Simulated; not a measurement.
# A geometry optimisation of C5H9AlO with r2SCAN-D4/def2-SVP

The starting geometry of this gas-phase singlet was optimised with GFN2-xTB.

```xyz
16

C    -1.5818    1.8684    0.1665
C    -1.1885    0.9403   -0.6946
C    -1.4318   -0.5208   -0.5418
C     1.4412    1.4381    2.7453
C     1.5794    0.1347    2.5839
Al    0.2093   -1.3050    0.3384
O     0.9879   -0.5626    1.5924
H    -1.3677    2.9132    0.0147
H    -2.1507    1.6160    1.0470
H    -0.6172    1.2336   -1.5687
H    -2.3229   -0.6832    0.0766
H    -1.6138   -0.9910   -1.5130
H     0.8683   -2.6134   -0.0998
H     1.9341    1.9514    3.5491
H     0.8291    2.0149    2.0732
H     2.1886   -0.4715    3.2464
```

**Question.** Predict what becomes of its bonds when it is optimised with r2SCAN-D4/def2-SVP.

**Answer.** A new bond forms, giving a structure given below by its coordinates. Contacts that close: C2–Al6 (2.84 → 2.22 Å).

The energy falls by 0.33 eV over 58 steps:

```tsv
step	E − E(last) (eV)
1	0.329
7	0.163
14	0.125
20	0.083
26	0.066
33	0.040
39	0.009
45	0.004
52	0.000
58	0.000
```

Final geometry (Å):

```tsv
atom	x (Å)	y (Å)	z (Å)
C	-0.5270	1.7079	-0.4161
C	-1.4219	0.6970	-0.6634
C	-1.6601	-0.4496	0.2124
C	0.5795	0.8573	3.1567
C	1.5309	0.2568	2.4203
Al	0.3224	-0.5586	-0.1179
O	1.3888	-0.3040	1.2179
H	-0.2772	2.4332	-1.1940
H	-0.1510	1.9142	0.5963
H	-1.7739	0.5990	-1.7016
H	-1.7607	-0.2212	1.2839
H	-2.3999	-1.1740	-0.1404
H	0.9719	-1.1995	-1.3970
H	0.8407	1.2779	4.1297
H	-0.4613	0.9329	2.8291
H	2.5624	0.1937	2.7997
```

No frequencies were run, so the end isn't proven a minimum. Run with an electronic-structure code, 7.8 min on 2 threads of Intel(R) Xeon(R) Processor @ 2.50GHz (Skylake/Cascade Lake) (shared host).
